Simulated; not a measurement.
The numbers below are computed, except where a source is named.
Ionisation of the polonium ion Po76+, [He] 2s2 2p4, to [He] 2s2 2p3 as the strength of local exchange is varied. Code: a radial shooting solver on a logarithmic mesh with Libxc functionals. Model: scalar-relativistic Kohn-Sham, Slater X-alpha exchange (alpha = 2/3 is LDA exchange), no correlation, spin-polarised, spherical densities, point nucleus; open shells are filled with parallel spins first (spin-orbit coupling, left out, can overturn this in heavy ions).

alpha  E(Po76+) (hartree)  exchange (hartree)  IE (eV)  -e of the level emptied (eV)  <r> of it (bohr)
0.667         -13094.1723           -121.2742    22125                    21949 (2p)           0.05798
0.702         -13100.6078           -127.6820    22141                    21966 (2p)           0.05796
0.747         -13108.8854           -135.9270    22161                    21988 (2p)           0.05793
0.765         -13112.1974           -139.2270    22169                    21997 (2p)           0.05792
0.772         -13113.4856           -140.5107    22173                    22000 (2p)           0.05791
0.854         -13128.5824           -155.5610    22210                    22041 (2p)           0.05786
0.925         -13141.6640           -168.6119    22242                    22076 (2p)           0.05782
1.023         -13159.7355           -186.6556    22286                    22124 (2p)           0.05775

NIST Atomic Spectra Database: 21470 +/- 110 eV (theoretical). The central value is not met in this range of alpha. Open shells are spherical and high-spin; term and fine-structure splittings are not resolved. Spin-orbit splitting is averaged out at the scalar-relativistic level.

Timing: 16 timed runs behind this took 0.07 to 0.09 s of wall time each (median 0.08 s), on one thread (processor not recorded).
